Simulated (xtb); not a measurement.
xtb was given this input, a single point on SF6+ in its quartet state, which is an excited spin state, at an unrelaxed octahedral geometry. Fractional occupations spread the holes evenly over degenerate orbitals, which keeps the fluorines equivalent:
```
$ xtb mol.xyz --gfn 2 --chrg 1 --uhf 3 --json

# file mol.xyz
7

F      0.60583172    -0.46165382    -1.39611638
S      0.00000000     0.00000000     0.00000000
F      1.29819968    -0.54124302     0.74231451
F     -0.69061044    -1.42240255     0.17066190
F     -1.29819968     0.54124302    -0.74231451
F      0.69061044     1.42240255    -0.17066190
F     -0.60583172     0.46165382     1.39611638
```

### Question
What total energy does xtb with GFN2-xTB give?

### Answer
-30.7690 Eh

### Question
Give the partial charges in atom order at the level GFN2-xTB.

### Answer
F1 -0.22, S2 2.30, F3 -0.22, F4 -0.22, F5 -0.22, F6 -0.22, F7 -0.22
